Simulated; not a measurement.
`[F][Al]([F])[F]` + `OCC(F)(F)F` → `[F][Al]([F])[O]CC(F)(F)F` + H–F  (ligand exchange at the Al–F bond)

Program: an electronic-structure code. Geometries: PBE0-D4/def2-TZVP. ΔE: electronic, gas phase. CCSD(T)/CBS adds triple-zeta CCSD(T) − MP2 to the extrapolated MP2 energy (def2 sets, frozen cores). This one scheme is used for every species. Functionals use def2-TZVPP. Each species was taken in one conformer, which may not be the lowest. Close contacts that the SMILES don't draw, and that count in the energies: F···Al 2.03 Å in `[F][Al]([F])[O]CC(F)(F)F`.

`[F][Al]([F])[F]`:

```xyz
4

F    -0.514   -1.465   -0.492
Al    0.000    0.000    0.000
F     0.909    0.919   -0.991
F    -0.395    0.546    1.483
```

`OCC(F)(F)F`:

```xyz
9

O     0.306   -1.532    0.414
C     0.465   -0.151    0.518
C    -0.525    0.607   -0.344
F    -1.789    0.377    0.005
F    -0.396    0.254   -1.635
F    -0.307    1.924   -0.261
H     0.495   -1.799   -0.490
H     0.284    0.128    1.557
H     1.468    0.192    0.236
```

`[F][Al]([F])[O]CC(F)(F)F`:

Cartesian coordinates in Å:
```
F -0.974 -0.963 2.626
Al -0.722 -1.208 1.027
F -1.760 -2.182 0.211
O 0.853 -0.944 0.388
C 0.968 -0.044 -0.652
C 0.028 1.124 -0.408
F -0.358 1.765 -1.487
F -1.165 0.567 0.154
F 0.444 1.990 0.489
H 1.982 0.366 -0.721
H 0.702 -0.473 -1.627
```

H–F:

```xyz
2

F    -0.451    0.021    0.090
H     0.451   -0.021   -0.090
```

CCSD(T)/CBS gives +0.30 eV.

(1) Another level gave +0.32 eV. Which?
A. HF/def2-TZVPP
B. r2SCAN0-D4/def2-TZVPP
C. revPBE-D4/def2-TZVPP
D. LDA (SPW92)/def2-TZVPP

Largest T1 diagnostic among the species: 0.013.

Answers

(1) C. revPBE-D4 0.32, HF/def2-TZVPP 0.48, r2SCAN0-D4 0.27, LDA (SPW92) 0.20 eV.

Leaving LDA and LC-ωPBE aside and taking each functional with its dispersion term where it has one, the values, not all of them listed here, spread over 0.12 eV, from r2SCAN0-D4 to B2PLYP. LDA lies −0.19 eV from PBE without D4. The D4 term adds −0.11 eV with B3LYP and −0.06 eV with PBE0; it sums over pairs of atoms, weighted by their polarisabilities, and B3LYP, whose exchange is more repulsive, gets the larger term.

B3LYP here is the variant with VWN-RPA as its local correlation; programs differ in this.

CCSD(T)/CBS has its own doubt, a few kJ/mol and more with outer-core shells, so smaller differences from it don't rank the levels.

Wall times of runs on species here (2 to 11 atoms): revPBE-D4/def2-TZVPP single point (4 runs), 0.15 to 16 s each on 2 to 4 threads, plus one NVIDIA H100 GPU for one of the runs; PBE0-D4/def2-TZVPP single point (4 runs), 0.15 to 13 s each on 2 to 4 threads, plus one NVIDIA H100 GPU for one of the runs; PBE0-D4/def2-TZVP relaxation (4 runs), 0.76 to 42 s each on 2 to 4 threads, plus one NVIDIA H100 GPU for one of the runs; PBE0-D4/def2-TZVP vibrational analysis (2 runs), 1.2 to 39 s each on 2 to 4 threads. They ran on AMD EPYC 7R13 or AMD EPYC 9R45 (where recorded). Some hosts and some GPUs were shared, and the program was a development build.
